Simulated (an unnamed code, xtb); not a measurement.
One start, two levels: C2H7Si (intended: SMILES C[SiH]C), torsions set: C1-Si2-C3-H8 = 60 deg, H4-C1-Si2-C3 = 60 deg.

```xyz
10

C     -0.0837    -1.1262     1.1147
Si     0.8801    -0.1037    -0.1723
C     -0.1727     1.3246    -0.8506
H     -0.9818    -1.5535     0.6701
H      0.5202    -1.9465     1.4896
H     -0.3888    -0.5246     1.9665
H      1.4028    -0.9425    -1.2546
H     -0.4752     1.9983    -0.0490
H     -1.0784     0.9628    -1.3314
H      0.3774     1.9112    -1.5829
```
Charge 0, spin multiplicity 2.

With GFN2-xTB (xtb) the first stationary point (minimum) lies 0.002 eV below the start; the intended bonds are there; point group Cs.

**Question.** What does B3LYP (VWN5)/def2-TZVP, unrestricted in the unnamed code give from the same start?

**Answer.** The same connectivity: the first stationary point (minimum) lies 0.019 eV below the start; the intended bonds are there; point group Cs.
Bonds (Å): C1–Si2 1.887, C1–H4 1.095, C1–H5 1.092, C1–H6 1.092, Si2–C3 1.887, Si2–H7 1.493, C3–H8 1.092, C3–H9 1.095, C3–H10 1.092; angles (°): Si2–C1–H4 110.7, Si2–C1–H5 111.0, Si2–C1–H6 111.2, H4–C1–H5 107.9, H4–C1–H6 107.9, H5–C1–H6 108.0, C1–Si2–C3 112.1, C1–Si2–H7 109.9, C3–Si2–H7 109.9, Si2–C3–H8 111.2, Si2–C3–H9 110.7, Si2–C3–H10 111.0, H8–C3–H9 107.9, H8–C3–H10 108.0 (the first ones only). GFN2-xTB: This xTB method has no spin polarisation; the multiplicity only sets the occupations.
B3LYP (VWN5): <S²> = 0.75. Bonds are judged by distance (1.2 times the sum of covalent radii, 1.32 for bridging hydrogen, 1.5 where pieces are held stiffly; atoms across a flat four-ring of two O, N, S or halogen bridges, and doubly bridged s-block atoms, are not joined).
